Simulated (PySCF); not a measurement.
Isomers of C10H16, one GFN2-xTB conformer each. Single-point energies are computed at PBE0/pcSseg-1 (PySCF, gas phase, no added dispersion term), electronic only.

```json
{"SMILES": "C1C2CC3CC1CC(C2)C3", "GFN2-xTB relative energy (kJ/mol)": "0.0"}
{"SMILES": "C=C[C@@]1(CCC)CCC1=C", "GFN2-xTB relative energy (kJ/mol)": "351.1"}
{"SMILES": "C1C[C@@H]2[C@@H]3CC[C@@H](C3)[C@@H]2C1", "GFN2-xTB relative energy (kJ/mol)": "71.7"}
{"SMILES": "C#CC[C@H](C)C/C(C)=C\\C", "GFN2-xTB relative energy (kJ/mol)": "400.4"}
{"SMILES": "C=C[C@]12CC[C@](CC)(C1)C2", "GFN2-xTB relative energy (kJ/mol)": "260.1"}
{"SMILES": "C[C@]12C[C@](C3CCC3)(C1)C2", "GFN2-xTB relative energy (kJ/mol)": "328.5"}
{"SMILES": "C/C=C/C=C\\CC1CCC1", "GFN2-xTB relative energy (kJ/mol)": "331.5"}
{"SMILES": "C1CC([C@]23CC[C@H](C2)C3)C1", "GFN2-xTB relative energy (kJ/mol)": "218.9"}
{"SMILES": "C=C(C)[C@H]1[C@@H]2CCCC[C@@H]21", "GFN2-xTB relative energy (kJ/mol)": "244.1"}
```

Conformers: `[CH2:1]=[CH:2][C@@:3]1([CH2:4][CH2:5][CH3:6])[CH2:7][CH2:8][C:9]1=[CH2:10]` with C1–C2–C3–C4 -79°, C2–C3–C4–C5 -60°, C3–C4–C5–C6 -179°; `[CH2:1]1[CH2:2][C@@H:3]2[C@@H:4]3[CH2:5][CH2:6][C@@H:7]([CH2:8]3)[C@@H:9]2[CH2:10]1` with C10–C1–C2–C3 29°, C1–C2–C3–C4 97°, C2–C3–C4–C5 -47°, C3–C4–C5–C6 -70°; `[CH:1]#[C:2][CH2:3][C@H:4]([CH3:5])[CH2:6]/[C:7]([CH3:8])=[CH:9]\[CH3:10]` with C2–C3–C4–C5 63°, C3–C4–C6–C7 -176°, C4–C6–C7–C8 79°; `[CH2:1]=[CH:2][C@:3]12[CH2:4][CH2:5][C@:6]([CH2:7][CH3:8])([CH2:9]1)[CH2:10]2` with C1–C2–C3–C4 -116°, C5–C6–C7–C8 67°; `[CH3:1][C@:2]12[CH2:3][C@:4]([CH:5]3[CH2:6][CH2:7][CH2:8]3)([CH2:9]1)[CH2:10]2` with C3–C4–C5–C6 173°, C1–C2–C3–C4 180°, C2–C3–C4–C5 179°, C4–C5–C6–C7 -131°, C5–C6–C7–C8 11°; `[CH3:1]/[CH:2]=[CH:3]/[CH:4]=[CH:5]\[CH2:6][CH:7]1[CH2:8][CH2:9][CH2:10]1` with C2–C3–C4–C5 -179°, C4–C5–C6–C7 111°, C5–C6–C7–C8 -175°, C6–C7–C8–C9 128°, C7–C8–C9–C10 -9°, C8–C9–C10–C7 9°, C6–C7–C10–C9 -128°; `[CH2:1]1[CH2:2][CH:3]([C@:4]23[CH2:5][CH2:6][C@H:7]([CH2:8]2)[CH2:9]3)[CH2:10]1` with C2–C3–C4–C5 69°, C10–C1–C2–C3 -10°, C1–C2–C3–C4 132°, C3–C4–C5–C6 179°, C4–C5–C6–C7 0°; `[CH2:1]=[C:2]([CH3:3])[C@H:4]1[C@@H:5]2[CH2:6][CH2:7][CH2:8][CH2:9][C@H:10]12` with C1–C2–C4–C5 -36°, C2–C4–C5–C6 -139°, C4–C5–C6–C7 -55°, C5–C6–C7–C8 -49°, C6–C7–C8–C9 68°.

Problem. What does PBE0/pcSseg-1 give for the same structures?

Solution. 
```json
{"SMILES": "C1C2CC3CC1CC(C2)C3", "PBE0/pcSseg-1 E (Eh)": "-390.20917", "PBE0/pcSseg-1 (kJ/mol)": "0.0", "GFN2-xTB (kJ/mol)": "0.0", "point group": "Td"}
{"SMILES": "C1C[C@@H]2[C@@H]3CC[C@@H](C3)[C@@H]2C1", "PBE0/pcSseg-1 E (Eh)": "-390.17883", "PBE0/pcSseg-1 (kJ/mol)": "79.6", "GFN2-xTB (kJ/mol)": "71.7", "point group": "Cs"}
{"SMILES": "C=C(C)[C@H]1[C@@H]2CCCC[C@@H]21", "PBE0/pcSseg-1 E (Eh)": "-390.13269", "PBE0/pcSseg-1 (kJ/mol)": "200.8", "GFN2-xTB (kJ/mol)": "244.1", "point group": "C1"}
{"SMILES": "C=C[C@]12CC[C@](CC)(C1)C2", "PBE0/pcSseg-1 E (Eh)": "-390.12345", "PBE0/pcSseg-1 (kJ/mol)": "225.1", "GFN2-xTB (kJ/mol)": "260.1", "point group": "C1"}
{"SMILES": "C1CC([C@]23CC[C@H](C2)C3)C1", "PBE0/pcSseg-1 E (Eh)": "-390.11744", "PBE0/pcSseg-1 (kJ/mol)": "240.8", "GFN2-xTB (kJ/mol)": "218.9", "point group": "C1"}
{"SMILES": "C/C=C/C=C\\CC1CCC1", "PBE0/pcSseg-1 E (Eh)": "-390.10666", "PBE0/pcSseg-1 (kJ/mol)": "269.1", "GFN2-xTB (kJ/mol)": "331.5", "point group": "C1"}
{"SMILES": "C=C[C@@]1(CCC)CCC1=C", "PBE0/pcSseg-1 E (Eh)": "-390.09483", "PBE0/pcSseg-1 (kJ/mol)": "300.2", "GFN2-xTB (kJ/mol)": "351.1", "point group": "C1"}
{"SMILES": "C#CC[C@H](C)C/C(C)=C\\C", "PBE0/pcSseg-1 E (Eh)": "-390.08210", "PBE0/pcSseg-1 (kJ/mol)": "333.6", "GFN2-xTB (kJ/mol)": "400.4", "point group": "C1"}
{"SMILES": "C[C@]12C[C@](C3CCC3)(C1)C2", "PBE0/pcSseg-1 E (Eh)": "-390.08066", "PBE0/pcSseg-1 (kJ/mol)": "337.4", "GFN2-xTB (kJ/mol)": "328.5", "point group": "Cs"}
```

Both levels put the same isomer lowest; measured from each level's own lowest isomer, the values differ by up to 66.8 kJ/mol (C#CC[C@H](C)C/C(C)=C\C: 400.4 against 333.6). As drawn, the highest has a four-membered ring and a quaternary carbon, which the lowest lacks. Neighbours about 10 kJ/mol apart or less (C#CC[C@H](C)C/C(C)=C\C and C[C@]12C[C@](C3CCC3)(C1)C2) can change places with a better method, another conformer or zero-point energy.

Problem. Which frontier levels, dipoles and rotational constants go with these structures?

Solution. 
```
                                SMILES  HOMO (eV, PBE0/pcSseg-1)  LUMO (eV)  dipole (D)       A, B, C (MHz)
                    C1C2CC3CC1CC(C2)C3                     -7.82       1.07        0.00    1709, 1709, 1709
C1C[C@@H]2[C@@H]3CC[C@@H](C3)[C@@H]2C1                     -7.96       1.18        0.12    2247, 1387, 1299
       C=C(C)[C@H]1[C@@H]2CCCC[C@@H]21                     -6.45       0.61        0.84  2675, 797.8, 767.1
             C=C[C@]12CC[C@](CC)(C1)C2                     -7.14       0.50        0.48  2748, 882.5, 810.3
           C1CC([C@]23CC[C@H](C2)C3)C1                     -7.91       1.43        0.07  3111, 931.6, 859.3
                     C/C=C/C=C\CC1CCC1                     -6.18      -0.41        0.30  2382, 569.7, 502.6
                  C=C[C@@]1(CCC)CCC1=C                     -7.14       0.09        0.35   1563, 1041, 836.8
                C#CC[C@H](C)C/C(C)=C\C                     -6.67       0.76        0.62  1873, 815.9, 689.0
            C[C@]12C[C@](C3CCC3)(C1)C2                     -7.77       1.46        0.11  3608, 779.8, 753.7
```

Problem. As an exercise, what shares would exp(−E/RT) give at 2000 K from these electronic energies alone (no entropy, no degeneracies)?

Solution. RT = 16.629 kJ/mol: C1C2CC3CC1CC(C2)C3 99.2 %, C1C[C@@H]2[C@@H]3CC[C@@H](C3)[C@@H]2C1 0.8 %, C=C(C)[C@H]1[C@@H]2CCCC[C@@H]21 under 0.1 %, C=C[C@]12CC[C@](CC)(C1)C2 under 0.1 %, C1CC([C@]23CC[C@H](C2)C3)C1 under 0.1 %, C/C=C/C=C\CC1CCC1 under 0.1 %, C=C[C@@]1(CCC)CCC1=C under 0.1 %, C#CC[C@H](C)C/C(C)=C\C under 0.1 %, C[C@]12C[C@](C3CCC3)(C1)C2 under 0.1 %.

Cost: 9 timed runs behind this (PBE0/pcSseg-1 NMR shielding; inputs of 26 atoms) needed 63 s to 6.5 min of wall time each (median 93 s), on one thread of various Arm Neoverse and Intel Xeon processors (where recorded). Some hosts were shared, so the times are rough.
